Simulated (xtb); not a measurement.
The aim was a calculation of C2H10BN, charge +1, doublet, geometry from GFN2-xTB (a state made from the parent by changing its charge; the spin is typed, not shown lowest) with GFN2-xTB with ALPB(water) (xtb).

Here is a job for xtb.
```
$ xtb mol.xyz --gfn 2 --chrg 1 --uhf 1 --alpb water --json

# file mol.xyz
15

B     1.27329381    0.22289074    0.81564376
H     1.85310772   -0.71809117    1.21289129
H     1.95873847    0.84540430    0.03884149
H     1.21768215    1.24384382    1.45714512
C    -0.02546032   -1.08672948   -0.87067591
N    -0.14078104   -0.15794898    0.27480478
C    -0.99920290    0.98803570   -0.08092066
H    -1.01248517   -1.40664584   -1.20433416
H    -1.01248517   -1.40664584   -1.20433416
H     0.47539014   -0.58970878   -1.69931072
H     0.55094220   -1.96584426   -0.59151876
H    -0.61907518   -0.67330121    1.01956030
H    -1.97457455    0.64664234   -0.42664603
H    -0.53486279    1.56473490   -0.87874997
H    -1.14788538    1.63631765    0.77984863
```

It wrote (shortened):

```
   ID    Z sym.   atoms
    1    5 B      1
    2    1 H      2-4, 8-15
    3    6 C      5, 7
    4    7 N      6

           -------------------------------------------------
          |                Calculation Setup                |
           -------------------------------------------------

########################################################################
[ERROR] Program stopped due to fatal error
-3- Some atoms in the start geometry are *very* close
-2- XTB REFUSES TO CONTINUE WITH THIS CALCULATION!
-1- Found *very* short distance of  0.000E+00 for H8-H9
########################################################################
```

Problem. Why isn't this the intended calculation, and what should change?

Solution. The line of atom 8 was pasted twice. The program stops before any SCF cycle: `-1- Found *very* short distance of  0.000E+00 for H8-H9`. Mend: delete the second copy.
```diff
 # file mol.xyz
-15
+14
-H    -1.01248517   -1.40664584   -1.20433416
```
The mended run converges to -13.15027 Eh.
